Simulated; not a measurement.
C3H6OSi (`O=C1CC[SiH2]1`) at its PBE0-D4/def2-TZVP geometry, where that method's forces vanish. Total charge 0; spin multiplicity 1.

```xyz
11

O     1.0188    1.3959   -1.8130
C     0.4701    0.7016   -1.0124
C     1.0844   -0.3111   -0.0317
C    -0.0885   -0.4654    0.9686
Si   -1.2913    0.3620   -0.2410
H     2.0399    0.0191    0.3849
H     1.2682   -1.2388   -0.5858
H    -0.2949   -1.4888    1.2771
H     0.0639    0.1390    1.8646
H    -2.1591    1.4759    0.2295
H    -2.1113   -0.5894   -1.0409
```

What forces (eV/Å) does ωB97M-V/def2-TZVPP give on these atoms in the Gaussian-basis code of the program? (Estimate.)

Computed: 
```
O1   0.101  0.099 -0.127
C2  -0.226 -0.035  0.105
C3   0.284 -0.128 -0.022
C4  -0.132 -0.015  0.129
Si5 -0.141  0.006 -0.034
H6  -0.091 -0.014 -0.031
H7  -0.023  0.068  0.042
H8   0.019  0.078 -0.027
H9  -0.003 -0.043 -0.065
H10  0.115 -0.131 -0.060
H11  0.100  0.114  0.089
```

Wall times of runs on this molecule (11 atoms): PBE0-D4/def2-TZVPP single point, 1.9 s; PBE0-D4/def2-TZVP vibrational analysis, 2.2 min. They ran on 4 threads of virtual AMD Turin. The hosts were shared, so the times are rough. The program was a development build.
